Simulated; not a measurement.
Gas-phase electronic energies from the program, PBE0-D4/def2-TZVP geometries. CBS: MP2 limit from def2 TZ/QZ plus the TZ coupled-cluster correction, frozen cores. DFT in def2-TZVPP. B3LYP here is the variant with VWN-RPA as its local correlation; programs differ in this. Each species was taken in one conformer, which may not be the lowest.

Reaction (formal exchange of groups at a B–C bond): `CCB(F)Cl` + `CCCCNC(C)C` → `CC(C)NB(F)Cl` + `CCCCCC`

`CCB(F)Cl`:

Cartesian coordinates in Å:
```
C -0.451 0.657 -0.975
C 0.526 -0.145 -0.125
B -0.015 -0.614 1.257
F -1.240 -0.336 1.660
Cl 0.981 -1.548 2.369
H -1.352 0.081 -1.196
H -0.769 1.569 -0.464
H -0.002 0.950 -1.926
H 0.874 -1.037 -0.660
H 1.447 0.424 0.060
```

`CCCCNC(C)C`:

Z-matrix (Å, degrees):
```
C
C 1 1.521
H 1 1.093 2 111.0
H 1 1.090 2 111.0 3 -121.0
H 1 1.095 2 110.7 3 119.2
C 2 1.527 1 115.1 3 -177.6
H 2 1.097 1 109.6 3 59.4
H 2 1.096 1 108.8 3 -55.9
C 6 1.521 2 116.0 1 -79.8
H 6 1.095 2 108.9 1 159.5
H 6 1.098 2 109.6 1 44.4
N 9 1.447 6 112.8 2 65.9
H 9 1.097 6 108.9 2 -53.3
H 9 1.103 6 108.1 2 -168.2
C 12 1.454 9 115.9 6 -176.1
H 12 1.015 9 109.9 6 59.0
C 15 1.527 12 114.7 9 -62.2
C 15 1.518 12 108.7 9 173.1
H 15 1.098 12 106.1 9 57.0
H 17 1.093 15 111.0 12 178.2
H 17 1.095 15 110.4 12 -62.4
H 17 1.092 15 111.9 12 58.0
H 18 1.095 15 110.5 12 64.1
H 18 1.091 15 110.6 12 -55.5
H 18 1.092 15 111.2 12 -176.6
```

`CC(C)NB(F)Cl`:

Cartesian coordinates in Å:
```
C -1.479 -0.383 -0.643
C -0.057 -0.371 -0.104
C 0.049 -1.102 1.225
N 0.430 0.991 0.020
B 1.514 1.590 -0.602
F 1.802 2.867 -0.352
Cl 2.560 0.727 -1.736
H -2.159 0.125 0.048
H -1.533 0.123 -1.608
H -1.837 -1.408 -0.768
H 0.595 -0.865 -0.828
H -0.574 -0.619 1.984
H 1.080 -1.107 1.583
H -0.288 -2.137 1.127
H -0.103 1.569 0.655
```

`CCCCCC`:

Z-matrix (Å, degrees):
```
C
C 1 1.520
H 1 1.094 2 111.0
H 1 1.092 2 111.3 3 119.9
H 1 1.093 2 111.8 3 -120.0
C 2 1.524 1 113.9 3 56.2
H 2 1.095 1 109.2 3 -65.2
H 2 1.096 1 109.5 3 179.5
C 6 1.526 2 115.1 1 60.0
H 6 1.096 2 108.8 1 -61.9
H 6 1.095 2 108.9 1 -176.7
C 9 1.524 6 115.1 2 57.2
H 9 1.096 6 108.4 2 179.3
H 9 1.095 6 109.5 2 -65.8
C 12 1.520 9 113.9 6 60.0
H 12 1.095 9 108.4 6 -178.2
H 12 1.096 9 109.8 6 -63.2
H 15 1.092 12 111.3 9 176.1
H 15 1.094 12 111.0 9 56.2
H 15 1.093 12 111.8 9 -63.8
```

(1) Is it downhill or uphill in electronic energy at CCSD(T)/CBS, and by how much? (An estimate is asked.)

(2) What do these levels give: PBE-D4, r2SCAN-D4, PBE0-D4, B3LYP-D4, B2PLYP, r2SCAN, PBE0, B3LYP, HF/def2-TZVPP, HF/def2-QZVPP, HF/CBS(def2), MP2/CBS(def2)? (Best estimate.)

Largest T1 diagnostic among the species: 0.011.

Results:

(1) The program gave: Downhill: ΔE = -35.6 kcal/mol.

(2) Computed: PBE-D4 -33.7, r2SCAN-D4 -34.8, PBE0-D4 -34.7, B3LYP-D4 -35.2, B2PLYP -35.2, r2SCAN -34.8, PBE0 -34.3, B3LYP -34.5, HF/def2-TZVPP -35.3, HF/def2-QZVPP -35.4, HF/CBS(def2) -35.4, MP2/CBS(def2) -36.7 kcal/mol.

From PBE to PBE0 (25 % exact exchange), in def2-TZVPP and without D4, ΔE moves by −1.0 kcal/mol.

Wall times of runs on species here (10 to 25 atoms): PBE0-D4/def2-TZVPP single point (4 runs), 1.9 to 4.1 s each on 2 to 4 threads, plus one NVIDIA H100 GPU for 3 of the runs; PBE-D4/def2-TZVPP single point (4 runs), 1.7 to 4.1 s each on 2 to 4 threads, plus one NVIDIA H100 GPU for 3 of the runs; B3LYP-D4/def2-TZVPP single point (4 runs), 2.9 to 6 s each on 2 to 4 threads, plus one NVIDIA H100 GPU for 3 of the runs; MP2/def2-QZVPP single point (4 runs), 4.4 to 16 s each on 2 to 4 threads, plus one NVIDIA H100 GPU for 3 of the runs; CCSD(T)/def2-TZVPP single point (4 runs), 10 to 81 s each on 2 to 4 threads, plus one NVIDIA H100 GPU for 3 of the runs; PBE0-D4/def2-TZVP vibrational analysis, 88 s on 4 threads. They ran on AMD EPYC 7R13 or Arm Neoverse V2. The hosts and some GPUs were shared with other jobs. The program was a development build.
